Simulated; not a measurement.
Start from `F[C@H]1C[Si@@H]1F` and change one atom or group (the configuration at a centre changes too) to get `B[Si@@H]1C[C@H]1F`.

PBE0-D4/def2-TZVP geometries, multiplicity 1.

```csv
property,`F[C@H]1C[Si@@H]1F`
HOMO–LUMO gap (ωB97M-V/def2-TZVPP) / eV,11.43
HOMO energy (PBE/def2-TZVPP) / eV,-6.05
HOMO energy (B3LYP/def2-TZVPP) / eV,-7.16
size of the dipole moment (ωB97M-V/def2-TZVPP) / D,1.15
size of the dipole moment (PBE/def2-TZVPP) / D,1.06
size of the dipole moment (B3LYP/def2-TZVPP) / D,1.14
```

(1) What does the change do to each property? (Best estimate.)

Answers

(1) Computed: 
| property | `B[Si@@H]1C[C@H]1F` | shift |
| --- | --- | --- |
| HOMO–LUMO gap (ωB97M-V/def2-TZVPP) / eV | 8.19 | -3.24 |
| HOMO energy (PBE/def2-TZVPP) / eV | -5.91 | 0.14 |
| HOMO energy (B3LYP/def2-TZVPP) / eV | -6.69 | 0.47 |
| size of the dipole moment (ωB97M-V/def2-TZVPP) / D | 1.56 | 0.41 |
| size of the dipole moment (PBE/def2-TZVPP) / D | 1.19 | 0.13 |
| size of the dipole moment (B3LYP/def2-TZVPP) / D | 1.38 | 0.24 |

With PBE0 the HOMO rises by 0.48 eV and the LUMO falls by 2.58 eV, so the gap narrows by about 3.06 eV. PBE moves the HOMO by 0.14 eV and ωB97M-V by 0.70 eV. Dipoles are sizes alone; their direction can turn.

B3LYP here is the variant with VWN-RPA as its local correlation; programs differ in this.

Positive LUMOs are unbound, so they and the gaps depend on the basis.

Wall times of runs on species here (9 to 11 atoms): PBE0-D4/def2-TZVPP single point (2 runs), 2.7 to 4 s each on 2 to 4 threads; B97M-V/def2-TZVPP single point, 13 s on 2 threads; PBE0-D4/def2-TZVP relaxation (2 runs), 36 s each on 2 to 4 threads; PBE0-D4/def2-TZVP vibrational analysis, 3 min on 2 threads. The processor was Arm Neoverse V1. The hosts were shared with other jobs. The program was a development build.
